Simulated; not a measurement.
The iron ion Fe3+, 23 electrons, occupied as [Ar] 3d5 (the NIST ground configuration). Method: non-relativistic Kohn-Sham, AM05, spin-polarised, spherical densities, point nucleus; open shells are filled with parallel spins first; computed with a radial shooting solver on a logarithmic mesh with Libxc functionals.

Unscreened Slater integrals over Kohn-Sham orbitals (eV). They are taken over the spin-up orbitals. Empty in this configuration: 4s.

F0(3d,3d): 25.801
F2(3d,3d): 12.104
F4(3d,3d): 7.5626
F0(3d,3p): 27.228
F2(3d,3p): 12.990
G1(3d,3p): 16.053
G3(3d,3p): 9.7833
F0(3d,3s): 27.719
G2(3d,3s): 12.216
F0(3d,2p): 35.652
F2(3d,2p): 6.9500
G1(3d,2p): 5.1749
G3(3d,2p): 2.9396
F0(3d,4s): 13.610
G2(3d,4s): 1.6403
F0(3p,3p): 29.024
F2(3p,3p): 14.544
F0(3p,3s): 29.561
G1(3p,3s): 19.599
F0(3p,2p): 39.428
F2(3p,2p): 7.8825
G0(3p,2p): 3.0679
G2(3p,2p): 3.2185
F0(3p,4s): 13.846
G1(3p,4s): 1.0695
F0(3s,3s): 30.148
F0(3s,2p): 40.143
G1(3s,2p): 3.3109
F0(3s,4s): 13.906
G0(3s,4s): 0.77798
F0(2p,2p): 104.76
F2(2p,2p): 49.370
F0(2p,4s): 15.135
G1(2p,4s): 0.42556
F0(4s,4s): 10.906

Derived for the open shells (J is the average intra-shell exchange parameter used in DFT+U). 3d: Racah B = F2/49 - 5 F4/441 = 0.1613 eV, C = 35 F4/441 = 0.6002 eV, C/B = 3.72, F4/F2 = 0.625, J = (F2 + F4)/14 = 1.405 eV.

The calculation behind this took 0.18 s on one thread (processor not recorded).
